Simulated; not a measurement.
The numbers below are computed, except where a source is named.
All-electron atom: the sulfur ion S3+ in [He] 2s2 2p5.5 3s2 3p1 3d0.5 (fractional occupations, a model configuration). Code: a radial shooting solver on a logarithmic mesh with Libxc functionals. Model: non-relativistic Kohn-Sham, Wu-Cohen GGA, spin-polarised, spherical densities, point nucleus; open shells are filled with parallel spins first.

Unscreened Slater integrals over Kohn-Sham orbitals (hartree). They are taken over the spin-up orbitals.

integral,value
"F0(3d,3d)",0.49106
"F2(3d,3d)",0.24367
"F4(3d,3d)",0.15539
"F0(3d,3p)",0.52413
"F2(3d,3p)",0.26084
"G1(3d,3p)",0.32635
"G3(3d,3p)",0.20045
"F0(3d,3s)",0.54085
"G2(3d,3s)",0.25133
"F0(3d,2p)",0.65613
"F2(3d,2p)",0.10571
"G1(3d,2p)",0.067565
"G3(3d,2p)",0.038024
"F0(3p,3p)",0.56659
"F2(3p,3p)",0.29028
"F0(3p,3s)",0.58662
"G1(3p,3s)",0.39402
"F0(3p,2p)",0.76396
"F2(3p,2p)",0.14442
"G0(3p,2p)",0.059108
"G2(3p,2p)",0.059758
"F0(3s,3s)",0.60928
"F0(3s,2p)",0.80493
"G1(3s,2p)",0.065401
"F0(2p,2p)",2.1167
"F2(2p,2p)",0.98325

Derived for the open shells (J is the average intra-shell exchange parameter used in DFT+U). 2p: J = F2/5 = 0.1966 hartree. 3p: J = F2/5 = 0.05806 hartree. 3d: Racah B = F2/49 - 5 F4/441 = 0.003211 hartree, C = 35 F4/441 = 0.01233 hartree, C/B = 3.84, F4/F2 = 0.638, J = (F2 + F4)/14 = 0.02850 hartree.

Timing: the run behind this took 0.14 s on one thread (processor not recorded).
